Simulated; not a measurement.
Reactions of CH5FSiTe, SMILES `FC([SiH3])[TeH]`.

Program: an electronic-structure code. Geometries: PBE0-D4/def2-TZVP. ΔE: electronic, gas phase. CBS: MP2 limit from def2 TZ/QZ plus the TZ coupled-cluster correction, frozen cores. This one scheme is used for every species, atoms too. Functionals use def2-TZVPP. Open shells (•) are unrestricted, without spin–orbit coupling. Spin–orbit coupling would lower the free atoms: a little for C, F, Si; strongly for Te. def2 core potentials past Kr. For Br, Cd, Te outer-core shells are correlated without core-valence functions, so the limit isn't a true one: a few kJ/mol of doubt a bond, and 10 to 20 or more in all where bonds break to atoms. Scalar relativity is left out up to krypton. Each species was taken in one conformer, which may not be the lowest.

```tsv
reaction	CCSD(T)/CBS(def2) (kJ/mol)
`FC([SiH3])[TeH]` + `C=C=CCCl` → `C=C=C([SiH3])CCl` + `FC[TeH]`	-22
`FC([SiH3])[TeH]` + HCl → `[SiH3]C(Cl)[TeH]` + H–F	?
`FC([SiH3])[TeH]` + H₂O → `OC([SiH3])[TeH]` + H–F	?
`FC([SiH3])[TeH]` → C• + F• + 5 H• + Si• + Te•	2735
`FC([SiH3])[TeH]` → `[SiH2]` + `FC[TeH]`	224
`FC([SiH3])[TeH]` + H₂S → `FC(S)[TeH]` + SiH₄	?
`FC([SiH3])[TeH]` + `[OH][Cd][Br]` → `[SiH3][O][Cd][Br]` + `FC[TeH]`	-118
`FC([SiH3])[TeH]` + `C[SiH2]N` → `C[SiH](N)[TeH]` + `FC[SiH3]`	-100
`FC([SiH3])[TeH]` + `C[SiH2]F` → `F[SiH2]C[TeH]` + `FC[SiH3]`	4
`FC([SiH3])[TeH]` + `CCF` → `CC(F)[TeH]` + `FC[SiH3]`	15
```

Fill in the missing values. (An estimate is asked.)

The program gave: `FC([SiH3])[TeH]` + HCl → `[SiH3]C(Cl)[TeH]` + H–F: -43.1 kJ/mol; `FC([SiH3])[TeH]` + H₂O → `OC([SiH3])[TeH]` + H–F: -9.5 kJ/mol; `FC([SiH3])[TeH]` + H₂S → `FC(S)[TeH]` + SiH₄: +37.3 kJ/mol.

Largest T1 diagnostic: 0.014, for `[SiH2]`.

Wall times of runs on species here (2 to 13 atoms): PBE0-D4/def2-TZVPP single point (22 runs), 0.15 to 3.9 s each on 2 to 4 threads, plus one NVIDIA H100 GPU for one of the runs; PBE0-D4/def2-TZVP vibrational analysis (16 runs), 0.8 s to 2.8 min each on 2 to 4 threads. They ran on various AMD EPYC, Arm Neoverse and Intel Xeon processors (where recorded). Some hosts and some GPUs were shared with other jobs. The program was a development build.
